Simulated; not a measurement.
The mean radii <r> (bohr) of the occupied orbitals of an atom or ion are listed with their occupations. All-electron calculation, scalar-relativistic Kohn-Sham, PBEsol, spin-polarised, spherical densities, finite nucleus; Fermi nuclear charge, rms radius of each element as measured or else 0.836 A^(1/3) + 0.57 fm. Program: a radial shooting solver on a logarithmic mesh with Libxc functionals.

orbital  occ.      <r>
1s down     1  0.01554
1s up       1  0.01554
2s up       1  0.06541
2s down     1  0.06541
2p up       3  0.05968
2p down     3  0.05968
3s up       1   0.1684
3s down     1   0.1682
3p up       3   0.1706
3p down     3   0.1704
3d up       5   0.1546
3d down     5   0.1543
4s up       1   0.3568
4s down     1   0.3573
4p up       3   0.3756
4p down     3   0.3763
4d up       5   0.3822
4d down     5   0.3832
4f up       6   0.3654

Name the element and its charge. Open shells, if any, are filled with parallel spins first.

Answer. Z = 84, polonium, charge +32: Po32+ in [Kr] 4d10 4f6. The 1s radius gives Z: for a bare nucleus <r> = (2 gamma + 1)/(2Z) with gamma = sqrt(1 - (Z/c)^2), 0.01536 bohr for Z = 84, and screening makes it slightly larger (0.01554 here). The occupations add up to 52, and the charge is Z minus that.

Cost: the calculation behind this took 0.21 s (wall time) on one thread (processor not recorded).
